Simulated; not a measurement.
C₁₆H₁₆Hf⁺, that is Hf(C5H4Me)2(CCH)2 with one electron fewer. The state is a doublet with charge 1. Geometry PBE-D4/def2-SVP, that of the neutral singlet; atoms count from 1.

```
atom    x (Å)    y (Å)    z (Å)
 Hf1   0.2726  -0.0662  -0.1693
  C2  -1.5399  -1.8661  -0.4314
  C3  -2.2995  -2.0044  -1.7171
  C4  -0.3212  -2.5343  -0.0864
  C5   0.0660  -2.1314   1.2240
  C6  -0.9163  -1.2080   1.7051
  C7  -1.9038  -1.0538   0.6883
  H8  -2.8663  -1.0805  -1.9441
  H9  -3.0241  -2.8447  -1.6588
 H10  -1.6122  -2.2014  -2.5625
 H11   0.2275  -3.2246  -0.7378
 H12   0.9513  -2.4795   1.7708
 H13  -0.9247  -0.7242   2.6897
 H14  -2.7873  -0.4072   0.7402
 C15   1.1367   1.8425   1.2908
 C16   0.2034   2.7211   2.0716
 C17   1.7556   0.6368   1.7427
 C18   2.6074   0.1424   0.7066
 C19   2.5314   1.0524  -0.3905
 C20   1.6178   2.0853  -0.0385
 H21  -0.5679   3.1677   1.4147
 H22   0.7623   3.5503   2.5558
 H23  -0.3126   2.1578   2.8740
 H24   1.6124   0.1825   2.7313
 H25   3.2199  -0.7672   0.7483
 H26   3.0567   0.9530  -1.3464
 H27   1.3152   2.9244  -0.6762
 C28   0.9847  -0.7992  -2.1310
 C29   1.3079  -1.1744  -3.2684
 H30   1.5866  -1.4849  -4.2680
 C31  -1.2446   1.4255  -0.7885
 C32  -2.0838   2.2479  -1.1867
 H33  -2.8111   2.9625  -1.5524
```

In the def2 sets Hf takes a core potential; there is no spin–orbit coupling. Single mean-field runs in def2-TZVP are fitted with def2-universal-jkfit.

(1) Estimate the Mulliken populations of the heavy atoms from the PBE0/def2-TZVP orbitals of the program.

(2) Where does the spin sit?

(3) And the Mayer bond orders between heavy atoms (over 0.3)?

Answers

(1) 
```
atom  charge (e)  spin (α − β)  d electrons
 Hf1        0.40         -0.01         2.22
  C2        0.12          0.25            –
  C3       -0.40         -0.01            –
  C4       -0.13         -0.03            –
  C5       -0.06          0.11            –
  C6       -0.11          0.08            –
  C7       -0.12         -0.02            –
 C15        0.08         -0.03            –
 C16       -0.41          0.00            –
 C17       -0.09          0.13            –
 C18       -0.12         -0.02            –
 C19       -0.11          0.09            –
 C20       -0.11          0.12            –
 C28       -0.27          0.01            –
 C29       -0.16          0.18            –
 C31       -0.25          0.01            –
 C32       -0.18          0.15            –
```
Mulliken values depend strongly on the basis.

(2) Summed by element: Hf -0.01, C 1.00, H 0.01, of 1 unpaired in all. Largest on single atoms: C2 0.25, C29 0.18, C32 0.15.

(3) Hf1–C4 0.34 (2.54 Å); Hf1–C5 0.34 (2.50 Å); Hf1–C6 0.35 (2.50 Å); Hf1–C7 0.34 (2.54 Å); Hf1–C17 0.37 (2.52 Å); Hf1–C18 0.36 (2.50 Å); Hf1–C19 0.33 (2.53 Å); Hf1–C20 0.34 (2.54 Å); Hf1–C28 0.90 (2.21 Å); Hf1–C31 0.92 (2.22 Å); C2–C3 0.98 (1.50 Å); C2–C4 1.15 (1.43 Å); C2–C7 1.15 (1.43 Å); C4–C5 1.32 (1.42 Å); C5–C6 1.12 (1.43 Å); C6–C7 1.33 (1.43 Å); C15–C16 0.96 (1.50 Å); C15–C17 1.17 (1.43 Å); C15–C20 1.22 (1.43 Å); C17–C18 1.13 (1.43 Å); C18–C19 1.29 (1.43 Å); C19–C20 1.20 (1.42 Å); C28–C29 2.46 (1.24 Å); C31–C32 2.48 (1.24 Å).
